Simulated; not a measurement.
## Nudged elastic band run: BBrClFH2

Input file:

```yaml
crystal:
  periodic: [false, false, false]
  atoms:
    - { symbol: B, position_ang: [-0.05046, 0.324947, -0.106211] }
    - { symbol: F, position_ang: [-0.093791, 0.544747, 1.196564] }
    - { symbol: H, position_ang: [0.993306, 0.076451, -0.642405] }
    - { symbol: Cl, position_ang: [-1.530785, 0.484353, -1.027094] }
    - { symbol: Br, position_ang: [-0.196969, -2.818993, 1.054036] }
    - { symbol: H, position_ang: [-0.145101, -1.867705, 2.11241] }
basis:
  gaussian: { orbitals: def2-SVP }
hamiltonian:
  xc: r2scan
neb:
  order_check: false
  images: 7
  f_tol: 0.05
  max_iterations: 60
  final_atoms:
    - { symbol: B, position_ang: [-0.08636363, -0.53163042, -0.35453227] }
    - { symbol: F, position_ang: [-0.07936236, 0.15831214, 1.9478285] }
    - { symbol: H, position_ang: [0.99962136, -0.05270118, -0.49594262] }
    - { symbol: Cl, position_ang: [-1.5228873, 0.29924777, -0.87992578] }
    - { symbol: Br, position_ang: [-0.19648328, -2.39294552, 0.16939797] }
    - { symbol: H, position_ang: [-0.13832479, -0.7364828, 2.20047421] }
  initial_path:
    images:
      - { positions_ang: [[-0.05046, 0.324947, -0.106211], [-0.093791, 0.544747, 1.196564], [0.993306, 0.076451, -0.642405], [-1.530785, 0.484353, -1.027094], [-0.196969, -2.818993, 1.054036], [-0.145101, -1.867705, 2.11241]] }
      - { positions_ang: [[-0.03539554, 0.24542691, -0.07643896], [-0.06973564, 0.40101771, 1.31803554], [1.00568027, 0.05857207, -0.62624362], [-1.54726685, 0.37604912, -1.00118742], [-0.22903027, -2.66539989, 0.96563431], [-0.14805198, -1.67186592, 2.00750015]] }
      - { positions_ang: [[-0.02033109, 0.16590682, -0.04666692], [-0.04568027, 0.25728841, 1.43950708], [1.01805454, 0.04069315, -0.61008224], [-1.56374869, 0.26774525, -0.97528085], [-0.26109154, -2.51180679, 0.87723262], [-0.15100295, -1.47602684, 1.90259029]] }
      - { positions_ang: [[-0.00526663, 0.08638674, -0.01689487], [-0.02162491, 0.11355912, 1.56097863], [1.03042881, 0.02281422, -0.59392086], [-1.58023054, 0.15944137, -0.94937427], [-0.2931528, -2.35821368, 0.78883094], [-0.15395393, -1.28018777, 1.79768044]] }
      - { positions_ang: [[0.00979782, 0.00686665, 0.01287717], [0.00243046, -0.03017017, 1.68245017], [1.04280308, 0.0049353, -0.57775948], [-1.59671238, 0.05113749, -0.92346769], [-0.32521407, -2.20462058, 0.70042925], [-0.15690491, -1.08434869, 1.69277059]] }
      - { positions_ang: [[-0.01424254, -0.12775762, -0.07897519], [-0.01801775, 0.01695041, 1.74879475], [1.03200765, -0.00947382, -0.55730527], [-1.57825611, 0.11316506, -0.91258221], [-0.29303137, -2.25170181, 0.56767143], [-0.15225988, -0.99738222, 1.81969649]] }
      - { positions_ang: [[-0.0382829, -0.26238189, -0.17082755], [-0.03846595, 0.06407098, 1.81513933], [1.02121222, -0.02388294, -0.53685105], [-1.55979984, 0.17519263, -0.90169674], [-0.26084868, -2.29878305, 0.43491361], [-0.14761485, -0.91041574, 1.9466224]] }
      - { positions_ang: [[-0.06232327, -0.39700615, -0.26267991], [-0.05891415, 0.11119156, 1.88148391], [1.01041679, -0.03829206, -0.51639684], [-1.54134357, 0.2372202, -0.89081126], [-0.22866598, -2.34586429, 0.30215579], [-0.14296982, -0.82344927, 2.0735483]] }
      - { positions_ang: [[-0.08636363, -0.53163042, -0.35453227], [-0.07936236, 0.15831214, 1.9478285], [0.99962136, -0.05270118, -0.49594262], [-1.5228873, 0.29924777, -0.87992578], [-0.19648328, -2.39294552, 0.16939797], [-0.13832479, -0.7364828, 2.20047421]] }
```

Run as:

```bash
$ dft run input.yaml --threads 2 --pin off --max-ram 3072MiB --backend cpu --events-out ev --progress --plain --runs-dir out
```

Output, in part (warnings, iteration lines, the closing report on the highest movable image, with atoms numbered from 0):

```
NEB end point (image 0): max|allowed force component| = 7.044e-3 eV/Å (the criterion of neb.relax_end_points is 1.000e-2)
NEB end point (image 8): max|allowed force component| = 1.001e-2 eV/Å (the criterion of neb.relax_end_points is 1.000e-2)
NEB iter   1: max|band force component| = 5.456e0 eV/Å  barrier→ = 2.6181 eV  barrier← = 1.8432 eV  Δτ_max = 0.2000 Å  (238 SCF iters)
NEB iter   2: max|band force component| = 2.692e0 eV/Å  barrier→ = 1.2700 eV  barrier← = 0.4950 eV  Δτ_max = 0.1524 Å  (234 SCF iters)
NEB iter   3: max|band force component| = 1.186e0 eV/Å  barrier→ = 1.1466 eV  barrier← = 0.3717 eV  Δτ_max = 0.1048 Å  (221 SCF iters)
NEB iter   4: max|band force component| = 1.155e0 eV/Å  barrier→ = 1.1429 eV  barrier← = 0.3680 eV  Δτ_max = 0.2000 Å  (206 SCF iters)
NEB iter   5: max|band force component| = 1.253e0 eV/Å  barrier→ = 1.1262 eV  barrier← = 0.3513 eV  Δτ_max = 0.0990 Å  (200 SCF iters)
NEB iter   6: max|band force component| = 7.153e-1 eV/Å  barrier→ = 1.0812 eV  barrier← = 0.3063 eV  Δτ_max = 0.0386 Å  (201 SCF iters)
NEB iter   7: max|band force component| = 5.565e-1 eV/Å  barrier→ = 1.0706 eV  barrier← = 0.2956 eV  Δτ_max = 0.0532 Å  (200 SCF iters)
NEB iter   8: max|band force component| = 3.775e-1 eV/Å  barrier→ = 1.0586 eV  barrier← = 0.2837 eV  CI = image 5  Δτ_max = 0.0960 Å  (203 SCF iters)
NEB iter   9: max|band force component| = 3.343e0 eV/Å  barrier→ = 1.0569 eV  barrier← = 0.2819 eV  CI = image 5  Δτ_max = 0.0474 Å  (204 SCF iters)
NEB iter  10: max|band force component| = 4.956e-1 eV/Å  barrier→ = 1.0554 eV  barrier← = 0.2805 eV  CI = image 5  Δτ_max = 0.0967 Å  (192 SCF iters)
NEB iter  11: max|band force component| = 7.179e-1 eV/Å  barrier→ = 1.0551 eV  barrier← = 0.2801 eV  CI = image 5  Δτ_max = 0.0495 Å  (189 SCF iters)
NEB iter  12: max|band force component| = 1.978e-1 eV/Å  barrier→ = 1.0550 eV  barrier← = 0.2801 eV  CI = image 5  Δτ_max = 0.0997 Å  (193 SCF iters)
NEB iter  13: max|band force component| = 1.641e0 eV/Å  barrier→ = 1.0550 eV  barrier← = 0.2800 eV  CI = image 5  Δτ_max = 0.0492 Å  (176 SCF iters)
NEB iter  14: max|band force component| = 1.103e0 eV/Å  barrier→ = 1.0550 eV  barrier← = 0.2800 eV  CI = image 5  Δτ_max = 0.0991 Å  (168 SCF iters)
NEB iter  15: max|band force component| = 5.655e-1 eV/Å  barrier→ = 1.0550 eV  barrier← = 0.2800 eV  CI = image 5  Δτ_max = 0.0994 Å  (175 SCF iters)
NEB iter  16: max|band force component| = 9.116e-1 eV/Å  barrier→ = 1.0550 eV  barrier← = 0.2800 eV  CI = image 5  Δτ_max = 0.0490 Å  (169 SCF iters)
NEB iter  17: max|band force component| = 7.372e-1 eV/Å  barrier→ = 1.0550 eV  barrier← = 0.2800 eV  CI = image 5  Δτ_max = 0.0974 Å  (152 SCF iters)
NEB iter  18: max|band force component| = 7.568e-1 eV/Å  barrier→ = 1.0550 eV  barrier← = 0.2800 eV  CI = image 5  Δτ_max = 0.0495 Å  (168 SCF iters)
NEB iter  19: max|band force component| = 1.070e-1 eV/Å  barrier→ = 1.0550 eV  barrier← = 0.2800 eV  CI = image 5  Δτ_max = 0.0975 Å  (143 SCF iters)
NEB iter  20: max|band force component| = 4.035e-1 eV/Å  barrier→ = 1.0550 eV  barrier← = 0.2800 eV  CI = image 5  Δτ_max = 0.0347 Å  (164 SCF iters)
NEB iter  21: max|band force component| = 9.161e-2 eV/Å  barrier→ = 1.0550 eV  barrier← = 0.2800 eV  CI = image 5  Δτ_max = 0.0498 Å  (147 SCF iters)
NEB iter  22: max|band force component| = 1.054e0 eV/Å  barrier→ = 1.0550 eV  barrier← = 0.2800 eV  CI = image 5  Δτ_max = 0.0246 Å  (145 SCF iters)
NEB iter  23: max|band force component| = 3.025e-1 eV/Å  barrier→ = 1.0550 eV  barrier← = 0.2800 eV  CI = image 5  Δτ_max = 0.0488 Å  (146 SCF iters)
NEB iter  24: max|band force component| = 6.739e-1 eV/Å  barrier→ = 1.0550 eV  barrier← = 0.2800 eV  CI = image 5  Δτ_max = 0.0235 Å  (148 SCF iters)
NEB iter  25: max|band force component| = 3.229e-1 eV/Å  barrier→ = 1.0550 eV  barrier← = 0.2800 eV  CI = image 5  Δτ_max = 0.0491 Å  (133 SCF iters)
NEB iter  26: max|band force component| = 7.143e-1 eV/Å  barrier→ = 1.0550 eV  barrier← = 0.2800 eV  CI = image 5  Δτ_max = 0.0248 Å  (135 SCF iters)
NEB iter  27: max|band force component| = 3.414e-1 eV/Å  barrier→ = 1.0550 eV  barrier← = 0.2800 eV  CI = image 5  Δτ_max = 0.0498 Å  (148 SCF iters)
NEB iter  28: max|band force component| = 6.905e-1 eV/Å  barrier→ = 1.0550 eV  barrier← = 0.2800 eV  CI = image 5  Δτ_max = 0.0247 Å  (159 SCF iters)
NEB iter  29: max|band force component| = 3.357e-1 eV/Å  barrier→ = 1.0550 eV  barrier← = 0.2800 eV  CI = image 5  Δτ_max = 0.0488 Å  (160 SCF iters)
NEB iter  30: max|band force component| = 1.801e-1 eV/Å  barrier→ = 1.0550 eV  barrier← = 0.2800 eV  CI = image 5  Δτ_max = 0.0475 Å  (138 SCF iters)
NEB iter  31: max|band force component| = 9.382e-1 eV/Å  barrier→ = 1.0550 eV  barrier← = 0.2800 eV  CI = image 5  Δτ_max = 0.0214 Å  (144 SCF iters)
NEB iter  32: max|band force component| = 1.879e-1 eV/Å  barrier→ = 1.0550 eV  barrier← = 0.2800 eV  CI = image 5  Δτ_max = 0.0299 Å  (130 SCF iters)
NEB iter  33: max|band force component| = 2.758e-1 eV/Å  barrier→ = 1.0550 eV  barrier← = 0.2800 eV  CI = image 5  Δτ_max = 0.0114 Å  (138 SCF iters)
NEB iter  34: max|band force component| = 1.411e-1 eV/Å  barrier→ = 1.0550 eV  barrier← = 0.2800 eV  CI = image 5  Δτ_max = 0.0038 Å  (133 SCF iters)
NEB iter  35: max|band force component| = 2.114e-2 eV/Å  barrier→ = 1.0550 eV  barrier← = 0.2800 eV  CI = image 5  Δτ_max = 0.0000 Å  (319 SCF iters)
Total energy: -85978.56608946 eV, -3159.6540254225 hartree
Atom 0 at    -0.076217    -0.247904     0.006882 Å, force    -0.000001    -0.000004    -0.000001 eV/Å
Atom 1 at    -0.108050     0.128040     1.515785 Å, force    -0.000001    -0.000004     0.000002 eV/Å
Atom 2 at     1.008092    -0.057415    -0.458870 Å, force     0.000000     0.000000    -0.000000 eV/Å
Atom 3 at    -1.538685     0.297859    -0.804971 Å, force     0.000001     0.000001     0.000000 eV/Å
Atom 4 at    -0.159258    -2.361486     0.632891 Å, force     0.000000     0.000002    -0.000001 eV/Å
Atom 5 at    -0.149682    -1.015294     1.695583 Å, force     0.000001     0.000004     0.000000 eV/Å
Dipole moment:     0.105171    -0.058038     0.226230 e Å
```

The run converged. A vibrational analysis at the climbing image gives one clearly imaginary mode, 719i cm⁻¹: a first-order saddle point. The orbitals stay closed-shell, which can raise the energy where a bond breaks towards radicals; this wasn't checked here.

Final band (atoms are numbered from 1 in the order of the input):

```
image  path coordinate (Å)  energy (kJ/mol)  B1–F2 (Å)  Br5–H6 (Å)  B1–Br5 (Å)
    0                 0.00              0.0       1.32        1.42        3.35
    1                 0.31              1.1       1.33        1.42        3.22
    2                 0.62              7.4       1.33        1.43        2.99
    3                 0.94             27.8       1.35        1.44        2.70
    4                 1.25             71.0       1.42        1.51        2.40
    5                 1.56            101.8       1.56        1.72        2.21
    6                 1.90             87.0       1.78        2.03        2.05
    7                 2.23             77.5       2.07        2.35        1.97
    8                 2.57             74.8       2.40        2.62        1.94
```

The run took 4.6 min on 2 threads of Intel(R) Xeon(R) 6975P-C (Granite Rapids), with other jobs on the host, peak memory 0.18 GiB.
